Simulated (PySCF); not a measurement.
A survey of ¹⁷O NMR shifts

- shielding tensors at PBE0/pcSseg-1 (GIAO)
- GFN2-xTB structure
- program: PySCF 2.14
- no solvent, one computed conformer, rapidly exchanging positions averaged, no relativistic terms

Shieldings were converted by a linear fit to measured shifts: ¹⁷O: δ = 266.70 − 0.911σ (rms 10.7 ppm, 155 shifts, 12.2 ppm with the 3 outliers that the fit left out vs liquid water, solution or neat liquid). A few per cent of atoms miss by over 2 rms, more outside the fitted compound classes.

Question: Give the ¹⁷O shifts of `[H]/N=C\[SiH2]OC=O`, `C1=C[Si@]2(CC1)CCOC2`, `C#CC(=O)O[Si@@H](C)C[SiH3]`, `O[Si@H]1N[SiH2]N[SiH2][SiH2]N1`, `CC(=O)O[SiH2][SiH2]O[SiH3]`, `CC[Si@H]1C(=O)C=C1O[SiH3]`.

Answer: 
```tsv
compound	environment	δ (ppm)
[H]/[N:1]=[CH:2]\[SiH2:3][O:4][CH:5]=[O:6]	O6: carbonyl oxygen	389.0
[H]/[N:1]=[CH:2]\[SiH2:3][O:4][CH:5]=[O:6]	O4: oxygen bonded to C, Si	130.1
C1=C[Si@]2(CC1)CCOC2	ether oxygen	6.6
[CH:1]#[C:2][C:3](=[O:4])[O:5][Si@@H:6]([CH3:7])[CH2:8][SiH3:9]	O4: carbonyl oxygen	389.7
[CH:1]#[C:2][C:3](=[O:4])[O:5][Si@@H:6]([CH3:7])[CH2:8][SiH3:9]	O5: oxygen bonded to C, Si	163.6
O[Si@H]1N[SiH2]N[SiH2][SiH2]N1	oxygen bonded to Si, H	2.0
[CH3:1][C:2](=[O:3])[O:4][SiH2:5][SiH2:6][O:7][SiH3:8]	O3: carbonyl oxygen	344.1
[CH3:1][C:2](=[O:3])[O:4][SiH2:5][SiH2:6][O:7][SiH3:8]	O4: oxygen bonded to C, Si	145.4
[CH3:1][C:2](=[O:3])[O:4][SiH2:5][SiH2:6][O:7][SiH3:8]	O7: oxygen bonded to 2 Si	-29.1
[CH3:1][CH2:2][Si@H:3]1[C:4](=[O:5])[CH:6]=[C:7]1[O:8][SiH3:9]	O5: carbonyl oxygen	599.1
[CH3:1][CH2:2][Si@H:3]1[C:4](=[O:5])[CH:6]=[C:7]1[O:8][SiH3:9]	O8: oxygen bonded to C, Si	100.0
```

Question: Order these by ¹⁷O shift, lowest first.
A. C=C(C)[C@@H]1C[C@@]1([SiH3])C=O
B. C(=C1CC1)[C@H]1COC[SiH2]1
C. CCC1=C(CC=O)C[SiH2]1
D. C/C(C#N)=N\[Si@H](C#N)C=O
E. C=C(C)[C@@]1(C(C)=O)C[SiH2]1

Answer: B (14.9 ppm, ether oxygen), E (497.8 ppm, ketone oxygen), A (549.8 ppm, aldehyde oxygen), C (585.2 ppm, aldehyde oxygen), D (825.2 ppm, carbonyl oxygen).

Time and hardware: 11 timed runs behind this (PBE0/pcSseg-1 NMR shielding; inputs of 11 to 21 atoms) took 14 s to 1.9 min of wall time each (median 69 s), on one thread of various Arm Neoverse and Intel Xeon processors (where recorded). Some hosts were shared with other jobs.
